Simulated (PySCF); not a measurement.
Excitation energy of Po(2+) by level of theory

Po(2+) [Xe] 4f14 5d10 6s2 6p2 (3P) → Po(2+) [Xe] 4f14 5d10 6s2 6p1 6d1 (high-spin determinant), as a difference of total energies. Calculation: PySCF 2.14, in x2c-TZVPPall with one added diffuse shell each of s, p, d, f type (12s8p7d4f, 99 functions); the spin-free X2C one-electron Hamiltonian (Gaussian nucleus). Correlated levels: valence and next inner shell: [Kr] 4d10 4f14 frozen. The calculations carry no spin-orbit coupling.

```tsv
method	excitation energy (eV)
UHF	12.765
MP2 (valence and next inner shell)	12.498
SCS-MP2 (valence and next inner shell)	12.471
CCSD (valence and next inner shell)	12.184
CCSD(T) (valence and next inner shell)	11.719
```

How much does correlation contribute at CCSD(T) (valence and next inner shell)?

11.719 − (12.765) = -1.046 eV, measured against UHF.

Spin-orbit coupling is strong in these open shells (close to jj coupling). The scalar numbers leave it out and a first-order estimate fails, so it can dominate the gap to the real levels.

The promoted electron is Rydberg-like, and one or two diffuse shells describe it only roughly, which tends to raise the upper state.

The coupled-cluster amplitudes are large for the upper state (T1 above 0.03 or a double amplitude above 0.15), so a single reference is strained.

One determinant can mix LS terms or lose the atom's symmetry, so its energy needn't be that of a pure term.
